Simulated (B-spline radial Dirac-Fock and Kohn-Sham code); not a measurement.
## Atomic SCF run for Po³⁺

ΔSCF core binding energies without Breit or QED terms, calculated with a radial atomic solver. Keys: rel is the Hamiltonian (dirac, or spin-free x2c and nr, where L3 and M5 stand for the whole 2p and 3d shells), method is hf or an exchange,correlation pair (spin-unpolarised, also for the hole states), nuc the nuclear model, radius_factor scales its radius, rmax is the box in bohr, h the logarithmic mesh step, order the B-spline order, points the quadrature points per cell, c_factor scales the speed of light, and damp, ndamp, maxit and tol steer the iteration. The run stops when the commutator error falls below 10·tol·max(1, Z/10), or the numerical noise floor, and the energy has settled to about 1e-8 Ha; the virial ratio is −V/T.

Input (task.json):

```json
{"items": [{"Z": 84, "q": 3, "cfg": [[1, 0, 2], [2, 0, 2], [2, 1, 6], [3, 0, 2], [3, 1, 6], [3, 2, 10], [4, 0, 2], [4, 1, 6], [4, 2, 10], [4, 3, 14], [5, 0, 2], [5, 1, 6], [5, 2, 10], [6, 0, 2], [6, 1, 1]], "A": 209, "rrms": 5.5628, "do": "settings", "holes": ["K", "L3", "M5"],
  "settings": [{"rel": "dirac", "method": "pw91,pw91", "nuc": "fermi", "radius_factor": 1.0, "rmax": 45.0, "h": 0.3, "order": 8, "points": 10, "c_factor": 1.0, "maxit": 60, "damp": 0.5, "ndamp": 3, "tol": 1e-08}]}]}
```

Command: `python xray2_run.py task.json out`

Ground-state iterations:

```
iter   energy (Ha)        error
   1   -22238.93664922  3.19e+00
   2   -22240.23670628  1.19e-01
   3   -22240.41672343  4.36e-02
   4   -22240.42983991  1.93e-02
   5   -22240.43081684  3.55e-03
   6   -22240.43100603  1.29e-03
   7   -22240.43102111  1.82e-05
   8   -22240.43102112  9.90e-06
   9   -22240.43102112  1.32e-06
  10   -22240.43102112  5.09e-08
```

The ground state converged in 10 iterations, with total energy -22240.43102 Ha, virial ratio 1.85224 and highest orbital energy -29.11 eV. ΔSCF binding energies: K (1s) 93741.7 eV, L3 (2p3/2) 13844.1 eV, M5 (3d5/2) 2702.3 eV.
